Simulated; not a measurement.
A search over several starts for the lowest SCF solution of Tm(CH2SiH3)3 (C3H15Si3Tm) at the given spin, in a small basis.

```yaml
crystal:
  periodic: [false, false, false]
  atoms:
    - {symbol: Tm, position_ang: [-0.085299, -0.104286, 0.083600]}
    - {symbol: C, position_ang: [2.209474, 0.170814, 0.621487]}
    - {symbol: Si, position_ang: [2.671112, 0.096279, -1.162281]}
    - {symbol: H, position_ang: [2.469163, 1.136980, 1.102874]}
    - {symbol: H, position_ang: [2.610924, -0.674939, 1.219065]}
    - {symbol: H, position_ang: [1.291368, -0.121976, -1.882023]}
    - {symbol: H, position_ang: [3.167613, 1.362077, -1.806215]}
    - {symbol: H, position_ang: [3.460582, -1.085536, -1.657275]}
    - {symbol: C, position_ang: [-1.193738, 2.010949, 0.092562]}
    - {symbol: Si, position_ang: [-1.604866, 2.585309, 1.817395]}
    - {symbol: H, position_ang: [-0.510104, 2.731116, -0.413017]}
    - {symbol: H, position_ang: [-2.109104, 1.898093, -0.534283]}
    - {symbol: H, position_ang: [-2.435663, 1.537646, 2.530755]}
    - {symbol: H, position_ang: [-0.338411, 2.749349, 2.627244]}
    - {symbol: H, position_ang: [-2.370958, 3.886027, 1.937215]}
    - {symbol: C, position_ang: [-0.768463, -2.393119, 0.472800]}
    - {symbol: Si, position_ang: [-1.139690, -2.638652, -1.319098]}
    - {symbol: H, position_ang: [-0.004975, -3.078351, 0.892928]}
    - {symbol: H, position_ang: [-1.671200, -2.388028, 1.123215]}
    - {symbol: H, position_ang: [-1.039355, -1.202635, -1.922496]}
    - {symbol: H, position_ang: [-0.090483, -3.399554, -2.084012]}
    - {symbol: H, position_ang: [-2.517938, -3.077543, -1.740431]}
basis:
  gaussian: {orbitals: def2-SVP, initial_orbitals: start.molden}
magnetization: {spin_polarized: true, initial_magnetization: 2}
hamiltonian: {xc: pbe0, dispersion: d4}
output: {orbitals: {seedname: orbitals}}
```

The file start.molden holds the orbitals of an earlier run on this structure, at another level or in another basis.

```sh
$ dft run in.yaml --threads 4 --pin off --events-out ev --progress --plain --max-ram 6963MiB
```

Shortened log:

```
Functional definition: PBE0
2299 factors; integrals over basis functions are off by at most 1.2e-3 eV
mean field evaluation 1: about -56503.1667 eV, gradient 8.7e0 eV
mean field evaluation 2: about -56503.8844 eV, gradient 3.2e0 eV
mean field evaluation 4: about -56504.1490 eV, gradient 8.9e-1 eV
mean field evaluation 8: about -56504.1634 eV, gradient 4.0e-2 eV
mean field evaluation 16: about -56504.1634 eV, gradient 1.8e-5 eV
mean field evaluation 32: about -56503.4491 eV, gradient 8.8e0 eV
mean field evaluation 64: about -56504.1528 eV, gradient 2.9e-5 eV
mean field evaluation 96: about -56504.1597 eV, gradient 2.1e-1 eV
mean field -56504.16339867 eV, -2076.4897050037 hartree, gradient 6.2e-6 eV, S^2 2.001992; 7 other end points of the search recorded, 0 dependent functions left out
reference -56504.16346170 eV, -2076.4897073198 hartree; 59, 57 occupied and 193, 195 virtual orbitals, 2299 factors
Total energy: -56504.64232390 eV, -2076.5073051813 hartree
```

Hardware: 4 threads of Arm Neoverse V2 on a shared host. Wall time 6.4 min, peak host memory 2.2 GiB.

Other converged states that the search met: 0.01 eV higher (⟨S²⟩ = 2.00).

In the def2 sets Tm takes a core potential; there is no spin–orbit coupling. With an open 4f shell the SCF may have ended on a state above the lowest.
